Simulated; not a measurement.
Starting geometry of a relaxation: Al4Si, start arrangement: trapezoid, atoms in the order Al-Al-Si-Al-Al.

```xyz
5

Al    -2.4270    -0.8446     0.0000
Al    -1.2135     1.2669     0.0000
Si     0.0000    -0.8446     0.0000
Al     1.2135     1.2669     0.0000
Al     2.4270    -0.8446     0.0000
```
Charge 0, spin multiplicity 1.

Problem. What does the optimisation end at, by PBE0-D3(BJ)/def2-TZVP, restricted?

Solution. After 5 energy evaluations the energy has fallen by 0.253 eV and the network of the start is kept, and the end is planar, 7 bonds (2 Al with 2 neighbours, 2 Al with 3 neighbours, 1 Si with 4 neighbours), SMILES [Al]1[Al]2[Al]3[Al][Si]123. The end point (C2v): not proven a minimum (small imaginary modes left: 29i cm⁻¹).

Final geometry:
```xyz
5

Al    -2.4078    -0.9649     0.0000
Al    -1.2527     1.3883     0.0000
Si     0.0000    -0.8469     0.0000
Al     1.2527     1.3883     0.0000
Al     2.4078    -0.9649     0.0000
```

The multiplicity was held at 1; other spin states were not compared, and one may lie lower. Bonds are judged by distance (1.2 times the sum of covalent radii, 1.32 for bridging hydrogen, 1.5 where pieces are held stiffly; atoms across a flat four-ring of two O, N, S or halogen bridges, and doubly bridged s-block atoms, are not joined).
